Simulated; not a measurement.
A made-up structure of C$_{2}$LiO, doublet:

| atom | x (Å) | y (Å) | z (Å) |
| --- | --- | --- | --- |
| Li1 | -1.7163 | -1.3452 | -1.0879 |
| O2 | -0.4137 | -0.3290 | -0.2650 |
| C3 | 0.5592 | 0.4377 | 0.3541 |
| C4 | 1.5707 | 1.2366 | 0.9988 |

It is relaxed with PBE-D4/def2-SVP and then PBE0-D4/def2-TZVP. Atoms count as bonded within 1.22 times the sum of their covalent radii (H–H: 0.88 Å). The end point is not checked to be a true minimum.

(1) Does its bonding change? (A judgement: the text doesn't fix the answer.)

Answers

(1) By the calculation: No: no bond forms or breaks.

Where it ends: The first stage lowers the energy by 1.05 eV in 11 steps. It ends as C₂LiO ([Li][O][C][C]):
Li1  (-1.532, -1.204, -0.970)
O2  (-0.371, -0.291, -0.238)
C3  (0.499, 0.392, 0.315)
C4  (1.404, 1.102, 0.892)
(Å)

Labels in which every atom is bracketed show which atoms are joined, not bond orders.

For scale, one of the runs: PBE0-D4/def2-TZVP relaxation, 107 basis functions, launched by `dft run in.yaml --threads 2 --pin off --events-out ev --progress --plain --max-ram 4352MiB`. The run took about 2.3 min on 2 CPU threads of an Intel Xeon Platinum 8375C (shared host).
